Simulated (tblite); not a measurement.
Compound: C5H6NO2 (doublet state).
Numbering: `[O:1][C@@H:2]1[CH:3]=[C:4]([NH:5][CH:6]=[O:7])[CH2:8]1` (hydrogens: H9 on C2; H10 on C3; H11 on N5; H12 on C6; H13, H14 on C8)

Structure used (GFN2-xTB), in Å, numbered top down from 1:
```
atom  x, y, z in Å
O1    -2.9233    0.3020   -0.1035
C2    -1.9252   -0.5053   -0.2159
C3    -1.0066   -0.4530    1.0521
C4     0.0685   -0.0225    0.3890
N5     1.3693    0.2517    0.7381
C6     2.3469    0.5681   -0.1650
O7     2.1988    0.6376   -1.3523
C8    -0.6030    0.0240   -0.9412
H9    -2.1685   -1.5457   -0.5053
H10   -1.3278   -0.5496    2.0696
H11    1.6021    0.1957    1.7204
H12    3.3115    0.7543    0.3405
H13   -0.2284   -0.6755   -1.6838
H14   -0.7150    1.0179   -1.3647
```

Computed with GFN2-xTB (tblite): harmonic, unscaled wavenumbers at the GFN2-xTB geometry, gas phase. The method is semi-empirical: single wavenumbers can be off by several per cent or more. One conformer, not necessarily the lowest. Open shells enter through the occupations alone, without spin polarisation, and single modes of such species can be off by tens of per cent.

Harmonic wavenumbers (cm⁻¹): 70.7, 106.7, 129.8, 196.2, 276.4, 349.5, 435.3, 473.5, 587.4, 595.7, 636.2, 719.3, 788.7, 836.5, 893.6, 921.8, 944.5, 991.6, 1021.1, 1066.2, 1110.5, 1141.0, 1277.6, 1306.8, 1320.0, 1350.9, 1386.2, 1395.9, 1668.5, 1764.5, 2750.8, 2793.6, 3009.2, 3036.4, 3144.9, 3412.9.

A = 5895, B = 1231, C = 1069 MHz; mass 112.040 u (most abundant isotopes); point group C1, symmetry number 1; spin multiplicity 2.

Q: Zero-point energy?

A: ½Σν̃ = 21955 cm⁻¹ = 262.64 kJ/mol.

Q: Entropy at 298.15 K, 1 bar (ideal gas, RRHO, classical rotation)?

A: Translation 167.71, rotation 117.64, vibration 82.76, spin (R ln 2) 5.76: S = 373.9 J/(mol K).

Q: And Cp and H(298.15 K) − H(0)?

A: Cp = 127.96 J/(mol K), of which vibrations give 94.70 (their classical limit is 36 R = 299.3); H(298.15 K) − H(0) = 23.51 kJ/mol without the zero-point energy, 13.59 from vibrations.

Q: Which modes carry the vibrational entropy at 298.15 K?

A: 70.7 cm⁻¹: 17.30; 106.7 cm⁻¹: 13.92; 129.8 cm⁻¹: 12.34; 196.2 cm⁻¹: 9.07; 276.4 cm⁻¹: 6.51; 349.5 cm⁻¹: 4.89 J/(mol K); the other 30 give 18.73 together.

Q: How do the functions run with temperature in this model?

A: 
| T (K) | S (J/(mol K)) | Cp (J/(mol K)) | H − H(0) (kJ/mol) | G − H(0) (kJ/mol) | ln q(vib) |
| --- | --- | --- | --- | --- | --- |
| 100 | 276.4 | 63.8 | 4.70 | -22.94 | 0.95 |
| 200 | 329.9 | 94.6 | 12.59 | -53.39 | 2.69 |
| 300 | 374.7 | 128.6 | 23.75 | -88.65 | 4.50 |
| 500 | 454.8 | 186.7 | 55.62 | -171.78 | 8.24 |
| 800 | 555.1 | 238.9 | 120.26 | -323.84 | 13.72 |
| 1000 | 610.9 | 260.4 | 170.32 | -440.56 | 17.13 |

q(vib) and H(0) count from the zero-point level.

Q: Blend soft modes into free rotors: weight 1/[1 + (100 cm⁻¹/ν̃)⁴] for the oscillator and the rest for a rotor with moment μB/(μ + B), μ = h/(8π²ν), B = 10⁻⁴⁴ kg m². What vibrational entropy results?

A: 78.32 J/(mol K) in place of 82.76, which changes −T·S at 298.15 K by +1.32 kJ/mol.

Hindered rotation and anharmonicity are outside this model. Other conformers, if any are populated, would add a mixing term that is left out. The structure is chiral; the term R ln 2 for an equal mix with its mirror image is left out.

The GFN2-xTB harmonic vibrations run behind this (14 atoms in its input) took 0.34 s (wall time) on one thread of Arm Neoverse V2, with a peak memory of 0.18 GiB. The host was shared with other jobs.
